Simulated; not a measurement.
Reactions of `[SiH3][O][GeH2][SiH3]`.

Isolated molecules relaxed with PBE0-D4/def2-TZVP; ΔE leaves out vibrations. CCSD(T)/CBS is the MP2 limit (def2-TZVPP, def2-QZVPP) plus CCSD(T) − MP2 in def2-TZVPP, frozen cores. This one scheme is used for every species. For Ge outer-core shells are correlated without core-valence functions, which leaves a few kJ/mol of doubt a bond. Scalar relativity is left out up to krypton. Each species was taken in one conformer, which may not be the lowest.

Problem. Order these by ΔE at CCSD(T)/CBS, lowest first. (Best estimate.)
A. `[SiH3][O][GeH2][SiH3]` + `C[SiH2]CF` → `C[SiH]([SiH3])CF` + `[OH][GeH2][SiH3]`
B. `[SiH3][O][GeH2][SiH3]` + `[OH][Al]([F])[SH]` → `[F][Al]([SH])[O][SiH3]` + `[OH][GeH2][SiH3]`
C. `[SiH3][O][GeH2][SiH3]` + `PS` → `[SiH3][O][GeH2][SH]` + `[SiH3]P`
D. `[SiH3][O][GeH2][SiH3]` + CH₃SH → `C[S][GeH2][SiH3]` + `O[SiH3]`

Solution. C (-59.0 kJ/mol), D (-14.0 kJ/mol), B (-5.7 kJ/mol), A (+103.7 kJ/mol).

Largest T1 diagnostic: 0.013, for `[SiH3]P`.

Wall-clock times of runs on species here: CCSD(T)/def2-TZVPP single point (12 runs), 1.4 s to 8.8 min each. They ran on 2 to 4 threads of various AMD EPYC, Arm Neoverse and Intel Xeon processors (where recorded). Some shared hosts; development build.
